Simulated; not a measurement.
## Correcting a cheap level on molecular compounds of O

The atomisation energy (no zero-point term) in kJ/mol of 6 molecular compounds of O: x at wB97X-V/def2-TZVPP, y at CCSD(T)/CBS estimate. Shapes, held fixed at every level: PBE0-D4/def2-TZVP. Flexible molecules stand in one conformer, not always the lowest. Programs: an electronic-structure code.

```
                                molecule  x (kJ/mol)  y (kJ/mol)
                   C3H6O (methoxyethene)        3987        3985
BSiH2Cl3O3 (SMILES OB(O)O[Si](Cl)(Cl)Cl)        4259        4261
                     C4H6O (vinyl ether)        4612           ?
          C4H5F3O (SMILES C=CCOC(F)(F)F)        5443        5425
             C3H7BO3 (SMILES C=CCOB(O)O)        6096        6101
          C5H10O (vinyl isopropyl ether)        6478        6470
```

Fit y = c + s·x to the known rows and predict y for C4H6O.


1. Means of the 5 rows: x = 5252.60, y = 5248.4.
2. Σ(Δx)² = 4838165, Σ(Δx·Δy) = 4829696, so the slope is 4829696/4838165 = 0.99825.
3. Intercept: 5248.4 − (0.99825) × 5252.60 = 5.0. The largest residual of the fit is 13.
4. C4H6O: 5.0 + 0.99825 × 4612 = 4609 kJ/mol.

CCSD(T)/CBS estimate gives 4608 kJ/mol, so the prediction is off by +1 kJ/mol, within the largest residual. Uncorrected, wB97X-V/def2-TZVPP misses it by +4 kJ/mol, and the other rows by 7 on average. The line removes about 80 % of this miss. Left out in turn, the other rows are missed by 9 kJ/mol on average, worse than no correction. The CBS estimate extrapolates MP2 from def2-TZVPP and def2-QZVPP and adds CCSD(T) − MP2 in the triple-zeta set, cores frozen.

Cost: 6 of the runs behind this (wB97X-V/def2-TZVPP single point; inputs of 10 to 16 atoms) took 2.8 to 9.5 s of wall time each (median 3.8 s), on 2 to 4 threads of AMD EPYC 7R13 or Intel Xeon 6975P-C (where recorded), plus one NVIDIA H100 GPU for 4 of the runs. Some hosts and some GPUs were shared, and the program was a development build.
